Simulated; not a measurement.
The numbers below are computed, except where a source is named.
Problem. The mean radii <r> (bohr) of the occupied orbitals of an atom or ion are listed with their occupations. Code: a radial shooting solver on a logarithmic mesh with Libxc functionals. Model: scalar-relativistic Kohn-Sham, BLYP, spin-polarised, spherical densities, finite nucleus; Fermi nuclear charge, rms radius of each element as measured or else 0.836 A^(1/3) + 0.57 fm.

orbital  occ.      <r>
1s up       1  0.01344
1s down     1  0.01344
2s up       1  0.05603
2s down     1  0.05602
2p up       3  0.05222
2p down     3  0.05221
3s up       1   0.1382
3s down     1   0.1382
3p up       3   0.1401
3p down     3   0.1402
3d up       1   0.1252
5d up       1   0.4374

Name the element and its charge. Open shells, if any, are filled with parallel spins first.

Solution. Z = 93, neptunium, charge +73: Np73+ in [Ar] 3d1 5d1. The 1s radius gives Z: for a bare nucleus <r> = (2 gamma + 1)/(2Z) with gamma = sqrt(1 - (Z/c)^2), 0.01327 bohr for Z = 93, and screening makes it slightly larger (0.01344 here). The occupations add up to 20, and the charge is Z minus that.

The calculation behind this took 0.2 s of wall time on one thread (processor not recorded).
